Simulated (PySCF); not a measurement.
**Deuteron quadrupole couplings in `C[SiH2][Si@H](O[SiH3])N(C)[SiH3]`**

Compound: C₂H₁₅NOSi₄.
SMILES with atom numbers: `[CH3:1][SiH2:2][Si@H:3]([O:4][SiH3:5])[N:6]([CH3:7])[SiH3:8]` (hydrogens: H9, H10, H11 on C1; H12, H13 on Si2; H14 on Si3; H15, H16, H17 on Si5; H18, H19, H20 on C7; H21, H22, H23 on Si8)

Geometry (GFN2-xTB, Å), atoms numbered from 1 in this order:
```xyz
23
C2H15NOSi4 angstrom
C      2.4441   -1.9138    0.6405
Si     2.2468   -0.0847    0.1563
Si     0.2926    0.2799   -0.9918
O     -0.0492    1.8739   -0.9324
Si    -0.4750    3.2349   -0.1721
N     -1.0262   -0.6530   -0.3309
C     -2.0289   -1.1937   -1.2269
Si    -1.4846   -0.6009    1.3366
H      1.6240   -2.2403    1.2743
H      3.3700   -2.0896    1.1795
H      2.4509   -2.5524   -0.2386
H      3.4255    0.2748   -0.6581
H      2.4082    0.7169    1.3862
H      0.2522    0.0316   -2.4373
H      0.7699    3.9114    0.1936
H     -1.2522    3.9900   -1.1538
H     -1.2679    2.9060    1.0138
H     -1.5787   -1.4584   -2.1821
H     -2.4718   -2.0910   -0.7928
H     -2.8333   -0.4765   -1.4155
H     -2.6445    0.2726    1.5686
H     -0.3212   -0.1369    2.0879
H     -1.8556   -1.9736    1.7051
```

Level: PBE0/pcSseg-1 (PySCF, non-relativistic); Q(2H) = 0.00286 b; rigid geometry, the same for H and D, with no vibrational averaging.

Question: Rank these positions by the coupling χzz of a deuteron there, largest first.
A. H18 (methyl hydrogen)
B. H22 (Si–H hydrogen)
C. H13 (Si–H hydrogen)
D. H20 (methyl hydrogen)
E. H10 (methyl hydrogen)

Answer: E (219 kHz), A (206 kHz), D (200 kHz), B (109 kHz), C (105 kHz).

What are Vzz, η and χzz (234.96 MHz × Q × Vzz) at all hydrogens?

| atom | bonded to | bond length (Å) | Vzz (au) | η | χzz (kHz) |
| --- | --- | --- | --- | --- | --- |
| H9 | C1 | 1.087 | 0.3241 | 0.01 | 218 |
| H10 | C1 | 1.086 | 0.3262 | 0.01 | 219 |
| H11 | C1 | 1.087 | 0.3241 | 0.01 | 218 |
| H12 | Si2 | 1.477 | 0.1555 | 0.01 | 105 |
| H13 | Si2 | 1.477 | 0.1561 | 0.02 | 105 |
| H14 | Si3 | 1.467 | 0.1569 | 0.04 | 105 |
| H15 | Si5 | 1.463 | 0.1598 | 0.02 | 107 |
| H16 | Si5 | 1.462 | 0.1607 | 0.02 | 108 |
| H17 | Si5 | 1.464 | 0.1584 | 0.04 | 106 |
| H18 | C7 | 1.089 | 0.3064 | 0.07 | 206 |
| H19 | C7 | 1.091 | 0.3025 | 0.07 | 203 |
| H20 | C7 | 1.094 | 0.2975 | 0.05 | 200 |
| H21 | Si8 | 1.470 | 0.1561 | 0.03 | 105 |
| H22 | Si8 | 1.461 | 0.1624 | 0.06 | 109 |
| H23 | Si8 | 1.469 | 0.1574 | 0.04 | 106 |

Average by the element that carries the hydrogen.

on C: 211 kHz over 6 positions, mean bond length 1.089 Å; on Si: 106 kHz over 9 positions, mean bond length 1.468 Å.

How does χzz go with the bond length over the 9 Si–H bonds?

A straight-line fit has a slope of -2.3 kHz for each 0.01 Å, with a correlation coefficient of -0.89, over lengths from 1.461 to 1.477 Å. The longer bonds have the smaller couplings here.

A static deuteron (I = 1) shows a doublet split by (3/2)χ, (3/4)χ(1 + η) and (3/4)χ(1 − η) with the field along z, y and x of the gradient. What are these for H22?

With |χ| = 109.1 kHz and η = 0.056: 164, 86 and 77 kHz, to first order and without motion.

Geometry: GFN2-xTB, one conformer, isolated molecule. GFN2-xTB bond lengths can be off by several hundredths of an ångström, more for odd bonds, and the gradients follow them. The basis is small and wasn't made for field gradients, so the couplings can be 20 % off.

Run time: the PBE0/pcSseg-1 NMR shielding run behind this (23 atoms in its input) needed 70 s on one thread of Arm Neoverse V1, with a peak memory of 1.1 GiB. The host was shared with other jobs, which can slow a run.
